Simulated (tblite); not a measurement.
Parent: `[CH3:1][c:2]1[n:3][n:4][cH:5][n:6]1[CH3:7]`, C4H7N3.

The geometries are computed with GFN2-xTB (gas phase). One conformer each, not checked by frequencies here.

| coordinate of the parent | value |
| --- | --- |
| C1–C2 | 1.480 Å |
| C2–N3 | 1.302 Å |
| N3–N4 | 1.344 Å |
| N4–C5 | 1.297 Å |
| C5–N6 | 1.362 Å |
| N6–C7 | 1.433 Å |
| C2–N6 | 1.371 Å |
| C1–C2–N3 | 126.7° |
| C1–C2–N6 | 123.6° |
| N3–C2–N6 | 109.7° |
| C2–N3–N4 | 108.3° |
| N3–N4–C5 | 107.8° |
| N4–C5–N6 | 110.6° |
| C5–N6–C7 | 128.6° |
| C2–N6–C5 | 103.6° |
| C2–N6–C7 | 127.8° |

Task: How does the shared frame change in `[CH3:1][n:2]1[cH:3][n:4][n:5][c:6]1[SiH3:7]`, C3H7N3Si? Atoms pair as C2 = C6, N3 = N5, N4 = N4, C5 = C3, N6 = N2, C7 = C1 (parent first).

Result: 
| parent | relative | value in the relative | change |
| --- | --- | --- | --- |
| C2–N3 | C6–N5 | 1.309 Å | +0.007 |
| N3–N4 | N5–N4 | 1.338 Å | -0.006 |
| N4–C5 | N4–C3 | 1.300 Å | +0.003 |
| C5–N6 | C3–N2 | 1.358 Å | -0.004 |
| N6–C7 | N2–C1 | 1.433 Å | 0.000 |
| C2–N6 | C6–N2 | 1.370 Å | -0.001 |
| N3–C2–N6 | N5–C6–N2 | 108.9° | -0.8 |
| C2–N3–N4 | C6–N5–N4 | 108.8° | +0.5 |
| N3–N4–C5 | N5–N4–C3 | 107.5° | -0.3 |
| N4–C5–N6 | N4–C3–N2 | 110.6° | 0.0 |
| C5–N6–C7 | C3–N2–C1 | 127.7° | -0.9 |
| C2–N6–C5 | C6–N2–C3 | 104.2° | +0.6 |
| C2–N6–C7 | C6–N2–C1 | 128.1° | +0.3 |

Of the parent's bonds, C2–N3 and N3–N4 change most and about equally (-0.006 to +0.007 Å). Bonds of the relative outside the shared frame: C6–Si7 1.872 Å.

Task: How does the shared frame change in `[CH:1]#[C:2][c:3]1[n:4][n:5][cH:6][n:7]1[CH3:8]`, C5H5N3? Atoms pair as C1 = C2, C2 = C3, N3 = N4, N4 = N5, C5 = C6, N6 = N7, C7 = C8 (parent first).

Result: 
| parent | relative | value in the relative | change |
| --- | --- | --- | --- |
| C1–C2 | C2–C3 | 1.404 Å | -0.076 |
| C2–N3 | C3–N4 | 1.311 Å | +0.009 |
| N3–N4 | N4–N5 | 1.334 Å | -0.010 |
| N4–C5 | N5–C6 | 1.301 Å | +0.004 |
| C5–N6 | C6–N7 | 1.359 Å | -0.003 |
| N6–C7 | N7–C8 | 1.434 Å | +0.001 |
| C2–N6 | C3–N7 | 1.374 Å | +0.003 |
| C1–C2–N3 | C2–C3–N4 | 126.8° | +0.1 |
| C1–C2–N6 | C2–C3–N7 | 123.4° | -0.2 |
| N3–C2–N6 | N4–C3–N7 | 109.8° | +0.1 |
| C2–N3–N4 | C3–N4–N5 | 108.0° | -0.3 |
| N3–N4–C5 | N4–N5–C6 | 108.1° | +0.3 |
| N4–C5–N6 | N5–C6–N7 | 110.7° | +0.1 |
| C5–N6–C7 | C6–N7–C8 | 128.4° | -0.2 |
| C2–N6–C5 | C3–N7–C6 | 103.3° | -0.3 |
| C2–N6–C7 | C3–N7–C8 | 128.2° | +0.4 |

Of the parent's bonds, C1–C2 changes most (-0.076 Å). Bonds of the relative outside the shared frame: C1≡C2 1.201 Å.

Cost: 3 timed runs behind this (GFN2-xTB geometry optimisation; inputs of 13 to 14 atoms) took 0.09 to 0.31 s of wall time each, on one thread of Arm Neoverse V1 or Arm Neoverse V2. The hosts were shared with other jobs.
